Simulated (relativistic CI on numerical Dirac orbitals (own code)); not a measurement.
**Cf⁵⁷⁺: q coefficients and field-shift factors**

Method of calculation: Dirac-Coulomb-Breit CI, KLI orbitals optimised for each configuration, derivatives by finite differences, unscaled Slater integrals, QED left out (own radial code, finite nucleus).

Configurations in the expansion (outside the closed core [Ar] 3d10): 4s2 4p6 4d5, 4s2 4p6 4d4 4f, 4s2 4p4 4d7, 4s 4p6 4d6, 4p6 4d7, 4s2 4p6 4d4 5s, 4s2 4p6 4d3 5s2, 4p6 4d5 5s2. Levels of other configurations are missing.

With x = (α/α₀)² − 1 an excitation energy changes as ω = ω₀ + qx; K = 2q/ω₀ is the relative enhancement. Terms are leading LS components, so labels can repeat. The field-shift factor is F = δν/δ⟨r²⟩ for the transition from the lowest level.

Lowest level 4s2 4p6 4d5 2D_5/2.

```
              Level  ω₀ (cm⁻¹)   q (cm⁻¹)  F (GHz/fm²)
 4s2 4p6 4d5 6S_5/2     575867     665100         72.6
 4s2 4p6 4d5 4G_7/2     632637     660100         72.6
 4s2 4p6 4d5 4D_3/2     638415     664000         70.6
4s2 4p6 4d5 2H_11/2     646001     655300         75.7
 4s2 4p6 4d5 2G_9/2     670312     661100         74.1
 4s2 4p6 4d5 2D_5/2     686929     665700         72.7
 4s2 4p6 4d5 2F_7/2     706902     663000         71.7
 4s2 4p6 4d5 2S_1/2     707968     677800           71
 4s2 4p6 4d5 2D_3/2     793761     678100         76.6
 4s2 4p6 4d5 6S_5/2    1198427  1.326e+06          142
 4s2 4p6 4d5 4D_7/2    1246103  1.326e+06          143
4s2 4p6 4d5 4G_11/2    1254781  1.321e+06          147
 4s2 4p6 4d5 4G_9/2    1260904  1.323e+06          144
 4s2 4p6 4d5 4D_1/2    1278224  1.331e+06          142
 4s2 4p6 4d5 4P_3/2    1284489   1.33e+06          144
4s2 4p6 4d5 2I_13/2    1285138  1.317e+06          149
 4s2 4p6 4d5 2F_5/2    1292048  1.327e+06          143
 4s2 4p6 4d5 2H_9/2    1321176  1.326e+06          147
 4s2 4p6 4d5 2G_7/2    1333283  1.325e+06          143
 4s2 4p6 4d5 4F_5/2    1337081  1.329e+06          146
 4s2 4p6 4d5 2D_3/2    1338881  1.326e+06          139
 4s2 4p6 4d5 4P_1/2    1367586   1.33e+06          142
 4s2 4p6 4d5 2G_7/2    1373415  1.327e+06          146
```

At this charge energies of transitions that change n are usually good to better than 1 %, and those within a shell (Δn = 0) to a few per cent.

Question: Which transition from the lowest level has the largest |K|?

Answer: 4s2 4p6 4d5 6S_5/2 at 575867 cm⁻¹, K = 2.31.
